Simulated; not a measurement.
Reactions of ClH$_{4}$NOSn, SMILES `[NH2][SnH]([OH])[Cl]`.

Isolated molecules relaxed with PBE0-D4/def2-TZVP; ΔE leaves out vibrations. CCSD(T)/CBS adds triple-zeta CCSD(T) − MP2 to the extrapolated MP2 energy (def2 sets, frozen cores). This one scheme is used for every species. Elements past krypton have def2 core potentials. For Sn outer-core shells are correlated without core-valence functions, which leaves a few kJ/mol of doubt a bond. Each species was taken in one conformer, which may not be the lowest.

Order these by ΔE at CCSD(T)/CBS, lowest first. (Estimate.)
A. `[NH2][SnH]([OH])[Cl]` + H₂ → `[NH2][SnH2][OH]` + HCl
B. `[NH2][SnH]([OH])[Cl]` + `C=O` → `[NH2][SnH]([OH])[CH]=O` + HCl
C. `[NH2][SnH]([OH])[Cl]` + `O[SiH2][SiH2]F` → `[NH2][SnH2][Cl]` + `O[SiH2][SiH](O)F`
D. `[NH2][SnH]([OH])[Cl]` + `F[SiH3]` → `[OH][SnH]([Cl])[SiH2]F` + NH₃
E. `[NH2][SnH]([OH])[Cl]` + H–F → `[NH2][SnH]([OH])[F]` + HCl
F. `[NH2][SnH]([OH])[Cl]` + H–F → `[NH2][SnH]([F])[Cl]` + H₂O
G. `[NH2][SnH]([OH])[Cl]` + CH₃OH → `C[O][SnH]([OH])[Cl]` + NH₃

C (-0.84 eV), F (-0.32 eV), G (-0.23 eV), D (-0.09 eV), E (+0.36 eV), A (+0.97 eV), B (+1.31 eV).

Largest T1 diagnostic: 0.015, for `C=O`.

Wall-clock times of runs on species here: PBE0-D4/def2-TZVP relaxation (18 runs), 0.15 to 83 s each. They ran on 2 to 4 threads of various AMD EPYC and Arm Neoverse processors (where recorded), plus one NVIDIA H100 GPU for one of the runs. Some shared hosts and GPUs; development build.
